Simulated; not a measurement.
Born–Oppenheimer molecular dynamics of C2H11NOSi (16 atoms, charge 0, multiplicity 1). It starts at the highest image of a converged band. Of that band: The profile has 2 maxima (images 2, 5) with wells between them (image 3): this band takes more than one step, which may be the mechanism or a detour left from its start path. A vibrational analysis at the climbing image gives one clearly imaginary mode, 721i cm⁻¹: a first-order saddle point.

All numbers below come from RKS revPBE/6-31G*.

```
ensemble                      : NVE (velocity Verlet)
time step                     : 0.5 fs
steps asked                   : 200
starting velocities drawn for : 300 K
seed                          : 10558
```

Frames 5 fs apart, positions in Å, forces in eV/Å.

Velocities at 15.0 fs (Å/ps):

```
Si -1.92 -1.06 2.09
N -1.06 -1.51 -0.72
C -5.75 -0.42 5.46
C -2.53 4.74 -0.35
H 9.93 8.33 -19.93
H 9.17 -15.72 -49.63
O 3.40 3.07 -2.48
H 4.20 -15.89 7.04
H 9.91 -11.13 4.62
H 16.57 -11.72 -15.12
H -1.14 -0.06 -3.33
H 13.67 10.38 4.83
H 25.72 -20.04 5.20
H 5.08 -13.26 5.26
H 13.42 8.64 -10.52
H 6.33 10.93 1.72
```

```xyz
16
Properties=species:S:1:pos:R:3:forces:R:3 time_fs=15.0 energy_less_start_eV=0.096 T=248
Si -0.354 0.004 -0.385 0.25 0.56 0.62
N 0.240 1.618 0.518 0.12 -0.43 0.17
C -1.576 -0.556 0.923 0.25 -0.08 1.11
C 0.887 -1.424 -0.399 0.30 -1.04 -0.88
H -1.255 0.207 -1.564 0.12 0.14 -0.15
H 0.901 1.777 -0.705 0.60 -0.36 -0.35
O 1.114 1.152 -1.605 0.24 0.07 -0.61
H -0.478 2.297 0.766 -0.28 0.02 0.34
H 0.837 1.417 1.344 -0.46 0.17 -0.30
H -2.073 -1.507 0.618 -0.44 0.62 0.23
H -1.044 -0.762 1.891 -0.14 -0.08 -0.43
H -2.203 0.332 1.164 -0.61 -0.71 -0.21
H 1.350 -1.511 -1.407 -0.10 -0.04 0.13
H 1.742 -1.323 0.288 -0.04 0.12 0.32
H 0.411 -2.430 -0.201 0.20 0.79 0.05
H 1.974 0.711 -1.433 -0.02 0.25 -0.06
16
Properties=species:S:1:pos:R:3:forces:R:3 time_fs=20.0 energy_less_start_eV=0.066 T=264
Si -0.364 0.003 -0.372 -0.13 1.14 0.60
N 0.238 1.604 0.517 -1.00 0.09 -0.34
C -1.601 -0.560 0.954 0.63 0.03 -0.60
C 0.887 -1.407 -0.410 1.74 -0.35 -0.39
H -1.178 0.255 -1.646 0.23 -0.08 0.51
H 0.990 1.763 -0.888 -0.25 1.56 1.61
O 1.135 1.162 -1.631 0.98 -1.29 -2.83
H -0.514 2.238 0.849 0.22 -0.48 -0.04
H 0.818 1.383 1.317 0.25 -0.16 0.59
H -2.059 -1.487 0.584 -0.80 0.06 0.28
H -1.046 -0.782 1.865 0.22 -0.22 0.49
H -2.230 0.309 1.168 -0.81 -0.30 0.01
H 1.444 -1.589 -1.354 -0.28 0.45 -0.16
H 1.726 -1.363 0.333 -0.48 0.37 0.06
H 0.448 -2.375 -0.226 -0.77 -0.69 0.37
H 2.012 0.787 -1.433 0.27 -0.10 -0.16
16
Properties=species:S:1:pos:R:3:forces:R:3 time_fs=25.0 energy_less_start_eV=-0.106 T=359
Si -0.374 0.010 -0.353 0.66 0.63 0.54
N 0.226 1.587 0.515 0.48 -0.38 0.72
C -1.615 -0.565 0.979 -0.62 -0.27 -0.26
C 0.912 -1.404 -0.427 -0.82 -1.30 0.76
H -1.065 0.290 -1.633 -0.44 0.02 -0.04
H 1.053 1.921 -0.877 -0.23 -1.79 -1.39
O 1.170 1.164 -1.686 1.02 1.77 0.90
H -0.542 2.112 0.938 -0.39 0.14 -0.01
H 0.808 1.331 1.351 -0.28 0.08 -0.69
H -2.202 -1.438 0.618 0.29 -0.14 0.25
H -1.036 -0.839 1.900 -0.62 0.15 -0.27
H -2.410 0.199 1.173 0.57 -0.14 0.27
H 1.485 -1.579 -1.342 -0.02 0.25 -0.31
H 1.627 -1.326 0.407 0.23 0.17 0.15
H 0.364 -2.381 -0.193 0.42 0.84 -0.31
H 2.084 0.855 -1.472 -0.24 -0.04 -0.29
16
Properties=species:S:1:pos:R:3:forces:R:3 time_fs=30.0 energy_less_start_eV=-0.085 T=348
Si -0.379 0.022 -0.330 0.33 0.01 0.58
N 0.214 1.568 0.520 -1.17 0.10 0.03
C -1.641 -0.575 0.996 -1.33 -0.82 -0.72
C 0.929 -1.418 -0.431 -0.15 1.56 0.68
H -1.042 0.327 -1.618 -0.44 0.03 -0.05
H 1.062 1.811 -1.074 -0.65 2.62 2.65
O 1.219 1.185 -1.736 1.12 -2.16 -3.40
H -0.614 1.980 1.006 0.39 -0.10 -0.41
H 0.785 1.279 1.306 0.63 -0.18 0.46
H -2.294 -1.431 0.699 0.73 -0.39 -0.21
H -1.131 -0.875 1.915 0.11 -0.01 0.42
H -2.494 0.082 1.239 0.46 0.88 0.23
H 1.507 -1.508 -1.375 -0.19 0.01 0.51
H 1.559 -1.252 0.484 0.17 -0.27 -0.66
H 0.330 -2.281 -0.209 -0.26 -1.17 -0.07
H 2.135 0.904 -1.572 0.25 -0.10 -0.04
16
Properties=species:S:1:pos:R:3:forces:R:3 time_fs=35.0 energy_less_start_eV=-0.220 T=423
Si -0.381 0.034 -0.303 -0.38 -0.87 -0.36
N 0.192 1.546 0.529 0.84 -0.55 0.31
C -1.689 -0.598 1.004 -0.07 -0.22 0.83
C 0.933 -1.412 -0.420 -2.21 0.29 0.58
H -1.115 0.368 -1.601 0.09 -0.12 0.54
H 1.014 1.913 -1.035 0.99 -1.83 -1.56
O 1.279 1.197 -1.813 -0.45 1.78 1.05
H -0.644 1.861 1.017 -0.22 0.54 0.41
H 0.846 1.217 1.286 -0.46 0.53 -0.55
H -2.244 -1.510 0.733 -0.11 -0.09 -0.41
H -1.220 -0.898 1.980 0.25 0.18 -0.44
H -2.464 0.129 1.345 0.19 0.05 -0.48
H 1.506 -1.433 -1.339 0.23 -0.11 -0.36
H 1.550 -1.233 0.458 0.62 -0.35 0.37
H 0.303 -2.340 -0.262 0.87 0.45 -0.18
H 2.220 0.946 -1.676 -0.18 0.32 0.26
16
Properties=species:S:1:pos:R:3:forces:R:3 time_fs=40.0 energy_less_start_eV=-0.304 T=469
Si -0.387 0.039 -0.277 -1.03 -1.55 0.86
N 0.174 1.520 0.541 -0.73 0.55 -0.31
C -1.739 -0.628 1.022 1.00 -0.16 -0.16
C 0.906 -1.395 -0.399 0.92 0.93 -0.12
H -1.177 0.386 -1.487 0.05 0.01 -0.26
H 1.120 1.785 -1.185 -0.99 2.44 2.70
O 1.337 1.224 -1.885 1.04 -1.90 -2.89
H -0.664 1.833 1.078 0.72 0.13 -0.16
H 0.868 1.242 1.217 0.59 0.03 0.75
H -2.205 -1.591 0.686 -0.41 0.81 0.10
H -1.245 -0.893 1.977 0.36 -0.12 -0.03
H -2.405 0.200 1.351 -0.51 -0.49 -0.56
H 1.523 -1.379 -1.332 -0.41 0.07 0.38
H 1.640 -1.298 0.456 -0.54 -0.21 -0.42
H 0.419 -2.367 -0.343 -0.23 -0.41 0.19
H 2.282 1.044 -1.731 0.19 -0.14 -0.07
16
Properties=species:S:1:pos:R:3:forces:R:3 time_fs=45.0 energy_less_start_eV=-0.312 T=473
Si -0.401 0.031 -0.244 -1.56 -1.83 1.08
N 0.155 1.499 0.552 1.92 0.38 0.63
C -1.769 -0.659 1.040 1.70 0.85 -0.70
C 0.887 -1.366 -0.379 0.22 -0.99 -0.36
H -1.224 0.405 -1.420 0.19 0.01 -0.45
H 1.139 1.862 -1.120 0.35 -1.48 -2.15
O 1.403 1.246 -1.974 -0.10 1.88 2.32
H -0.588 1.864 1.138 -0.43 0.42 0.17
H 0.940 1.305 1.225 -0.61 0.17 -0.66
H -2.267 -1.538 0.643 -0.49 -0.39 -0.02
H -1.202 -0.908 1.957 -0.32 -0.12 0.09
H -2.452 0.178 1.240 -0.40 -0.16 0.15
H 1.479 -1.306 -1.288 0.19 0.28 -0.62
H 1.649 -1.399 0.407 0.07 0.39 0.60
H 0.514 -2.426 -0.391 -0.45 0.69 0.10
H 2.366 1.125 -1.794 -0.28 -0.10 -0.18
16
Properties=species:S:1:pos:R:3:forces:R:3 time_fs=50.0 energy_less_start_eV=-0.422 T=535
Si -0.428 0.008 -0.203 -1.70 -0.76 0.74
N 0.156 1.488 0.572 -0.46 0.97 0.09
C -1.772 -0.677 1.041 -0.67 0.14 -1.38
C 0.879 -1.350 -0.368 1.24 -0.11 -0.71
H -1.221 0.420 -1.443 0.50 -0.25 0.17
H 1.174 1.774 -1.325 -1.23 2.13 2.95
O 1.469 1.284 -2.044 1.02 -1.81 -3.12
H -0.543 1.956 1.187 0.22 -0.31 -0.66
H 0.962 1.387 1.161 0.93 -0.26 0.41
H -2.402 -1.518 0.621 0.86 0.11 0.41
H -1.225 -0.950 1.962 -0.61 -0.02 0.14
H -2.570 0.106 1.159 0.66 -0.11 0.58
H 1.444 -1.183 -1.323 -0.19 -0.13 0.53
H 1.640 -1.419 0.449 -0.31 0.46 -0.14
H 0.494 -2.378 -0.416 -0.55 -0.02 -0.09
H 2.421 1.177 -1.895 0.28 -0.02 0.08
16
Properties=species:S:1:pos:R:3:forces:R:3 time_fs=55.0 energy_less_start_eV=-0.580 T=621
Si -0.469 -0.022 -0.155 0.10 0.13 0.56
N 0.163 1.488 0.594 1.60 -0.40 -0.43
C -1.782 -0.691 1.019 -0.47 -0.03 0.34
C 0.889 -1.337 -0.368 -0.87 0.23 0.15
H -1.117 0.383 -1.444 -0.04 -0.14 -0.05
H 1.114 1.854 -1.302 1.44 -1.46 -1.91
O 1.540 1.316 -2.131 -1.02 1.35 1.61
H -0.496 2.022 1.140 -0.37 0.35 0.34
H 1.073 1.429 1.111 -0.96 -0.04 -0.39
H -2.387 -1.517 0.659 0.06 -0.85 -0.49
H -1.373 -0.999 1.998 0.08 0.08 -0.01
H -2.579 0.034 1.202 -0.07 0.72 0.29
H 1.397 -1.079 -1.291 0.50 -0.16 -0.39
H 1.582 -1.345 0.487 0.08 -0.14 0.01
H 0.364 -2.312 -0.457 0.36 0.09 0.02
H 2.509 1.233 -1.971 -0.43 0.28 0.36
16
Properties=species:S:1:pos:R:3:forces:R:3 time_fs=60.0 energy_less_start_eV=-0.440 T=545
Si -0.509 -0.050 -0.103 1.79 1.37 -0.07
N 0.183 1.486 0.609 -1.61 -0.30 -1.01
C -1.807 -0.707 1.003 -1.98 -0.88 1.64
C 0.887 -1.318 -0.369 -0.67 0.83 -0.19
H -1.020 0.312 -1.454 -0.45 -0.03 -0.08
H 1.241 1.768 -1.477 -1.95 1.78 3.20
O 1.603 1.357 -2.209 1.52 -1.53 -3.17
H -0.472 2.113 1.113 0.57 -0.38 -0.22
H 1.083 1.452 1.036 0.82 -0.06 0.72
H -2.323 -1.637 0.620 0.05 0.83 -0.07
H -1.502 -1.029 2.026 0.66 0.07 -0.32
H -2.569 0.072 1.294 0.10 -0.46 -0.69
H 1.431 -1.024 -1.295 -0.09 -0.35 0.41
H 1.535 -1.298 0.523 0.12 -0.50 -0.12
H 0.304 -2.250 -0.496 0.66 -0.28 0.05
H 2.543 1.338 -1.978 0.46 -0.11 -0.08
16
Properties=species:S:1:pos:R:3:forces:R:3 time_fs=65.0 energy_less_start_eV=-0.520 T=588
Si -0.534 -0.067 -0.051 1.65 1.55 -1.10
N 0.191 1.477 0.609 0.95 -0.83 -0.45
C -1.864 -0.738 1.016 0.19 -0.29 0.94
C 0.872 -1.285 -0.370 -0.17 -0.16 0.95
H -1.019 0.235 -1.468 -0.34 0.04 0.50
H 1.199 1.798 -1.419 0.99 -1.17 -2.35
O 1.673 1.395 -2.302 -0.49 1.35 2.76
H -0.377 2.172 1.073 -0.34 0.26 0.16
H 1.137 1.460 1.053 -0.91 -0.23 -0.29
H -2.274 -1.632 0.548 -0.73 -0.15 -0.19
H -1.491 -1.050 2.001 0.34 -0.15 0.15
H -2.571 0.051 1.256 -0.88 0.12 -0.24
H 1.469 -1.032 -1.247 0.11 0.20 -0.20
H 1.517 -1.356 0.533 0.00 -0.20 -0.26
H 0.381 -2.259 -0.528 0.19 -0.26 -0.04
H 2.620 1.433 -1.994 -0.56 -0.10 -0.33
16
Properties=species:S:1:pos:R:3:forces:R:3 time_fs=70.0 energy_less_start_eV=-0.544 T=602
Si -0.547 -0.071 -0.008 0.51 1.16 -0.74
N 0.204 1.456 0.600 -0.93 0.08 -0.43
C -1.923 -0.775 1.048 0.00 0.15 -0.33
C 0.854 -1.256 -0.358 0.70 -1.82 0.05
H -1.100 0.170 -1.387 -0.25 0.26 0.06
H 1.239 1.682 -1.647 -2.17 1.05 3.18
O 1.741 1.444 -2.373 1.43 -1.02 -3.45
H -0.320 2.232 1.037 -0.07 -0.51 -0.35
H 1.095 1.414 1.059 0.75 -0.33 0.36
H -2.357 -1.618 0.456 0.10 0.12 0.58
H -1.422 -1.095 1.989 -0.83 -0.04 -0.03
H -2.717 0.011 1.159 0.39 -0.56 0.40
H 1.514 -1.005 -1.215 -0.34 0.34 0.18
H 1.511 -1.460 0.502 0.22 0.33 0.30
H 0.499 -2.308 -0.568 -0.23 0.73 -0.09
H 2.649 1.504 -2.068 0.73 0.05 0.30
```

Of the whole run (100 fs, mean temperature of the second half 596 K): The conserved energy stayed within 0.22 meV per atom of its start (net change -0.076 meV per atom), so the integration is sound. The kinetic energy rose, since the run started high on the potential surface and went downhill. It ends in pieces (C2H9NSi + H2O), so much of that is their flight and rotation, not heat. A run of 0.1 ps of so small a system gives no equilibrium averages. The orbitals stay closed-shell, which can raise the energy where a bond breaks towards radicals; this wasn't checked here.

Time of the run: 6.8 min on 2 threads of AMD EPYC 7R13 Processor (Zen 3) (shared host), peak memory 0.18 GiB.
